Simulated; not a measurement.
`C[CH2][SbH2]` + `CC` → `CC[CH2][SbH2]` + CH₄  (formal exchange of groups at a C–C bond)

Gas-phase electronic energies from the program, PBE0-D4/def2-TZVP geometries. CCSD(T)/CBS adds triple-zeta CCSD(T) − MP2 to the extrapolated MP2 energy (def2 sets, frozen cores). This one scheme is used for every species. Functionals use def2-TZVPP. B3LYP here is the variant with VWN-RPA as its local correlation; programs differ in this. def2 core potentials past Kr. For Sb outer-core shells are correlated without core-valence functions, which leaves a few kJ/mol of doubt a bond. Each species was taken in one conformer, which may not be the lowest.

| level | ΔE (kJ/mol) | difference from CCSD(T)/CBS |
| --- | --- | --- |
| PBE-D4 | -9.5 | 1.9 |
| r2SCAN-D4 | -10.5 | 0.9 |
| PBE0-D4 | -9.2 | 2.2 |
| B3LYP-D4 | -9.4 | 2.0 |
| ωB97X-V | -9.3 | 2.1 |
| ωB97M-V | -10.0 | 1.4 |
| B2PLYP | -8.3 | 3.1 |
| PBE | -7.0 | 4.4 |
| r2SCAN | -9.5 | 1.9 |
| PBE0 | -6.9 | 4.5 |
| B3LYP | -5.6 | 5.8 |
| HF/def2-TZVPP | -4.1 | 7.3 |
| MP2/def2-TZVPP | -12.9 | -1.5 |
| SCS-MP2/def2-TZVPP | -10.7 | 0.7 |
| CCSD/def2-TZVPP | -9.7 | 1.7 |
| CCSD(T)/def2-TZVPP | -11.1 | 0.3 |
| HF/def2-QZVPP | -4.1 | 7.3 |
| MP2/def2-QZVPP | -13.0 | -1.6 |
| SCS-MP2/def2-QZVPP | -10.8 | 0.6 |
| HF/CBS(def2) | -4.1 | 7.3 |
| MP2/CBS(def2) | -13.2 | -1.8 |
| CCSD/CBS(def2) | -10.1 | 1.3 |
| CCSD(T)/CBS | -11.4 | 0 |

Largest T1 diagnostic among the species: 0.012.

The D4 term adds −3.9 kJ/mol with B3LYP and −2.3 kJ/mol with PBE0; it sums over pairs of atoms, weighted by their polarisabilities, and B3LYP, whose exchange is more repulsive, gets the larger term. In def2-TZVPP, CCSD(T) changes the Hartree–Fock value by −6.9 kJ/mol (the triples alone add −1.4 kJ/mol) and MP2 changes it by −8.7 kJ/mol.

CCSD(T)/CBS has its own doubt, a few kJ/mol and more with outer-core shells, so smaller differences from it don't rank the levels.

Wall times of runs on species here (5 to 13 atoms): B97M-V/def2-TZVPP single point (3 runs), 1 to 14 s each on 2 threads; B3LYP-D4/def2-TZVPP single point (4 runs), 0.4 to 6.5 s each on 2 to 4 threads; PBE0-D4/def2-TZVP relaxation (4 runs), 0.85 to 28 s each on 2 to 4 threads; CCSD(T)/def2-QZVPP single point (2 runs), 4.8 s to 4.8 min each on 2 threads. The processor was Intel Xeon Platinum 8259CL (where recorded). Some hosts were shared with other jobs. The program was a development build.
